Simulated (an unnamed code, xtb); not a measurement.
One start, two levels: AlGaBr6, start arrangement: direct bond, ends eclipsed.

```xyz
8

Al    -0.3759    -0.7967    -0.8386
Ga     0.3751     0.7950     0.8368
Br    -0.7501     0.3294    -2.9363
Br    -2.4333    -1.8318    -0.1287
Br     1.2916    -2.5076    -1.1561
Br     0.5108     3.0102    -0.1281
Br    -1.1793     0.8401     2.6911
Br     2.5610     0.1615     1.6595
```
Charge 0, spin multiplicity 1.

With GFN2-xTB (xtb) the first stationary point (saddle of order 2, 23i, 23i cm⁻¹ (smaller imaginary values count as noise); C3v, probably held by the symmetry of the start) lies 40.2 kcal/mol below the start; after following the imaginary mode down by a further 16.9 kcal/mol, the atoms rearrange to a network that is three-dimensional, 8 bonds (1 Al with 4 neighbours, 4 Br with 1 neighbour, 2 Br with 2 neighbours, 1 Ga with 4 neighbours); point group C2v.

What does PBE0/def2-SVP, restricted (unnamed code) give from the same start?

The same kind of first stationary point: at both levels the Al–Ga bond breaks and C3v is kept. With PBE0 the imaginary modes were not followed down, so the different end does not show a disagreement between the levels. The PBE0 stationary point (no bound minimum reached, the pieces drift apart (imaginary modes left, in cm⁻¹: 16i, 16i; the symmetry of the start may hold them in an orientation that does not bind)) lies 76.8 kcal/mol below the start; it ends as separated AlBr3 + Br3Ga (closest contact Br3···Br6 5.0 Å), SMILES [Br][Al]([Br])[Br].[Br][Ga]([Br])[Br]; point group C3v.
Bonds (Å): Al1–Br3 2.232, Al1–Br4 2.232, Al1–Br5 2.232, Ga2–Br6 2.265, Ga2–Br7 2.265, Ga2–Br8 2.265; angles (°): Br3–Al1–Br4 120.0, Br3–Al1–Br5 120.0, Br4–Al1–Br5 120.0, Br6–Ga2–Br7 120.0, Br6–Ga2–Br8 120.0, Br7–Ga2–Br8 120.0; closest contact between the pieces: Br3···Br6 4.97. PBE0: Another start of this set ends 23.5 kcal/mol lower at this level (three-dimensional, 8 bonds (1 Al with 4 neighbours, 4 Br with 1 neighbour, 2 Br with 2 neighbours, 1 Ga with 4 neighbours); C2v).
PBE0: Distances between the pieces and their soft modes are only loosely converged. Bonds are judged by distance (1.2 times the sum of covalent radii, 1.32 for bridging hydrogen, 1.5 where pieces are held stiffly; atoms across a flat four-ring of two O, N, S or halogen bridges, and doubly bridged s-block atoms, are not joined).
